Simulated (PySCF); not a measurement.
[Ho(ox)]+ at several levels of theory

Computed with PySCF 2.14.0 (density fitting, no spin-orbit coupling) at the geometry relaxed with PBE0:

```xyz
7
[Ho(ox)]+ (singlet in the valence; each metal's 4f electrons, 10 of them, lie in its core potential, out of spins and levels)
Ho    0.0000    0.0000   -0.7181
O     1.2484    0.0000    0.8195
O    -1.2484    0.0000    0.8195
C     0.7850    0.0000    2.1145
C    -0.7850    0.0000    2.1145
O     1.4521    0.0000    3.0827
O    -1.4521    0.0000    3.0827
```

```tsv
level	basis	state	HOMO (eV)	gap (eV)	charge on Ho1 (e)	population of f-type functions on Ho1 (polarisation alone where 4f lies in the core)	dipole about the centre of mass (D)	largest force component (eV/Å)
PBE0	Ho lcecp-1-SVP with ECP56, O def2-SVP, C def2-SVP	singlet	-12.16	3.98	1.52	0.07	11.09	0.00
wB97X	the same	singlet	-14.40	8.33	1.56	0.07	11.82	0.08
PBE0	Ho lcecp-1-TZVP with ECP56, O def2-TZVP, C def2-TZVP	singlet	-12.13	3.98	1.72	0.07	11.46	0.43
```

In the lcecp rows the 4f levels are missing from HOMO and gap, and the state counts the valence alone.

Charges are Mulliken's, which hang on the basis. The relaxation used the grid (50, 194), these runs (75, 302) or, all-electron (x2c bases, spin-free X2C Hamiltonian), (99, 590).

Task: What does B3LYP with Ho lcecp-1-SVP with ECP56, O def2-SVP, C def2-SVP give here?

Result: state singlet, HOMO (eV) -11.91, gap (eV) 3.36, charge on Ho1 (e) 1.46, population of f-type functions on Ho1 (polarisation alone where 4f lies in the core) 0.06, dipole about the centre of mass (D) 10.81, largest force component (eV/Å) 0.50. Time: 17 s on 2 threads of Arm Neoverse V1, with other jobs on the host, from an already converged density.

In the first row's basis the gap widens with exact exchange: 3.4 to 4.0 eV for B3LYP, PBE0 (a fixed share); 8.3 eV for wB97X (rising or full at long range).

An lcecp potential fixes the number of 4f electrons, so in runs with it no electron can move into or out of that shell.
